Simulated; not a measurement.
Reactions of C₂H₇GaSi (`[SiH3]C=[CH][GaH2]`).

Program: an electronic-structure code. Geometries: PBE0-D4/def2-TZVP. ΔE: electronic, gas phase. CCSD(T)/CBS adds triple-zeta CCSD(T) − MP2 to the extrapolated MP2 energy (def2 sets, frozen cores). This one scheme is used for every species. Double bonds are as drawn, so ΔE can hold a change between cis and trans. For Ga outer-core shells are correlated without core-valence functions, which leaves a few kJ/mol of doubt a bond. Scalar relativity is left out up to krypton. Each species was taken in one conformer, which may not be the lowest.

Question: Order these by ΔE at CCSD(T)/CBS, lowest first. (An estimate is asked.)
A. `[SiH3]/C=[CH]\[GaH2]` → `[SiH3][Ga]1[CH2][CH2]1`
B. `[SiH3]/C=[CH]\[GaH2]` → `C[CH]1[SiH2][GaH]1`
C. `[SiH3]/C=[CH]\[GaH2]` + `CB(C)N` → `CB(C)N[SiH3]` + `C=[CH][GaH2]`
D. `[SiH3]/C=[CH]\[GaH2]` + `[NH2][AlH2]` → `[NH2][AlH][GaH2]` + `C=C[SiH3]`
E. `[SiH3]/C=[CH]\[GaH2]` + NH₃ → `[NH2][GaH2]` + `C=C[SiH3]`
F. `[SiH3]/C=[CH]\[GaH2]` + `BO` → `O[BH][GaH2]` + `C=C[SiH3]`

Answer: E (-57.4 kJ/mol), C (-41.7 kJ/mol), D (-21.9 kJ/mol), A (+3.5 kJ/mol), F (+22.6 kJ/mol), B (+39.3 kJ/mol).

Largest T1 diagnostic: 0.016, for `[SiH3][Ga]1[CH2][CH2]1`.

Wall times of runs on species here (4 to 15 atoms): PBE0-D4/def2-TZVP relaxation (13 runs), 2.3 s to 3 min each; PBE0-D4/def2-TZVP vibrational analysis (11 runs), 7.5 s to 4.8 min each. They ran on 2 to 4 threads of various AMD EPYC, Arm Neoverse and Intel Xeon processors (where recorded). Some hosts were shared, so the times are rough. The program was a development build.
